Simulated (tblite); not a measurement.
Calculated harmonic vibrations of the isolated species, GFN2-xTB (tblite), most abundant isotopes, no scaling. Errors from tens to a few hundred cm⁻¹ against measured bands are possible. Modes of hydrogen on silicon can be 10 to 20 % off. One conformer each. Thermal functions are those of the rigid rotor and harmonic oscillator, without mixing of conformers.

**Question.** Order these by their ideal-gas entropy at 298.15 K and 1 bar, highest first (cal/(mol K)).
A. `CC[C@H](C)Cl`
B. `C=C1CC[C@H]1N[SiH3]`
C. `S=P1(CCSCC1)C=C`
D. `CC(C)([SiH3])CC#N`
E. `C(=C)[C@@H]1CCN[SiH2]1`

**Answer.** C (102.4), D (94.0), B (92.1), E (88.7), A (80.2).

| SMILES | atoms | mass (u) | symmetry number | modes under 300 cm⁻¹ | ZPE (kcal/mol) | S translation (cal/(mol K)) | S rotation | S vibration | S | Cp |
| --- | --- | --- | --- | --- | --- | --- | --- | --- | --- | --- |
| C=CP1(=S)CCSCC1 | 20 | 178.00 | 1 | 8 | 97.1 | 41.5 | 30.3 | 30.6 | 102.4 | 42.3 |
| CC(C)([SiH3])CC#N | 18 | 113.07 | 1 | 7 | 89.6 | 40.1 | 28.3 | 25.6 | 94.0 | 37.7 |
| C=C1CC[C@H]1N[SiH3] | 18 | 113.07 | 1 | 5 | 90.1 | 40.1 | 28.4 | 23.6 | 92.1 | 34.9 |
| C=C[C@@H]1CCN[SiH2]1 | 18 | 113.07 | 1 | 5 | 92.3 | 40.1 | 28.1 | 20.4 | 88.7 | 34.0 |
| CC[C@H](C)Cl | 14 | 92.04 | 1 | 4 | 76.1 | 39.5 | 26.8 | 13.9 | 80.2 | 25.0 |

Entropies and Cp are for 298.15 K and 1 bar.

Timing: 3 of the runs behind this (GFN2-xTB harmonic vibrations; inputs of 18 atoms) took 1 to 1.8 s of wall time each, on one thread of Arm Neoverse N1 or Intel Xeon at 2.5 GHz. The hosts were shared with other jobs, which can slow a run.
